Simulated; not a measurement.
Reactions of BH3OSeSi, SMILES `[SeH][SiH]1BO1`.

Gas-phase electronic energies from the program, PBE0-D4/def2-TZVP geometries. CCSD(T)/CBS is the MP2 limit (def2-TZVPP, def2-QZVPP) plus CCSD(T) − MP2 in def2-TZVPP, frozen cores. This one scheme is used for every species. Elements past krypton have def2 core potentials. For Ga, Ge, Se, Sn outer-core shells are correlated without core-valence functions, which leaves a few kJ/mol of doubt a bond. Scalar relativity is left out up to krypton. One conformer a species, not always the lowest. Close contacts that the SMILES don't draw, and that count in the energies: Se···Al 2.74 Å in `[OH][Al]([F])[CH2][SeH]`.

Question: Order these by ΔE at CCSD(T)/CBS, lowest first. (Best estimate.)
A. `[SeH][SiH]1BO1` + CH₃OH → `OC[SiH]1BO1` + H₂Se
B. `[SeH][SiH]1BO1` + `F[SiH](F)F` → `F[SiH]1BO1` + `F[SiH](F)[SeH]`
C. `[SeH][SiH]1BO1` + `[NH2][Ge]([Cl])([Cl])[Cl]` → `[Cl][Ge]([Cl])([Cl])[SeH]` + `N[SiH]1BO1`
D. `[SeH][SiH]1BO1` + `O[SiH2][SiH3]` → `O[SiH2][SiH2][SeH]` + `B1O[SiH2]1`
E. `[SeH][SiH]1BO1` + `[OH][Al]([F])[CH2][SiH3]` → `[OH][Al]([F])[CH2][SeH]` + `[SiH3][SiH]1BO1`
F. `[SeH][SiH]1BO1` + `[SeH][SnH3]` → `[SeH][SnH2][SeH]` + `B1O[SiH2]1`
G. `[SeH][SiH]1BO1` + `[GaH3]` → `[GaH2][SeH]` + `B1O[SiH2]1`
H. `[SeH][SiH]1BO1` + `C=C(C)CO` → `OC[SiH]1BO1` + `C=C(C)[SeH]`

Answer: G (-12.4 kcal/mol), C (-8.5 kcal/mol), F (-3.6 kcal/mol), D (+0.7 kcal/mol), B (+7.9 kcal/mol), A (+20.5 kcal/mol), H (+24.8 kcal/mol), E (+28.2 kcal/mol).

Largest T1 diagnostic: 0.017, for `B1O[SiH2]1`.

Wall times of runs on species here (3 to 13 atoms): PBE0-D4/def2-TZVPP single point (22 runs), 0.56 to 4.1 s each on 2 to 4 threads; CCSD(T)/def2-TZVPP single point (22 runs), 1.4 s to 3.6 min each on 2 to 4 threads, plus one NVIDIA H100 GPU for one of the runs. They ran on various AMD EPYC, Arm Neoverse and Intel Xeon processors (where recorded). Some hosts and some GPUs were shared with other jobs. The program was a development build.
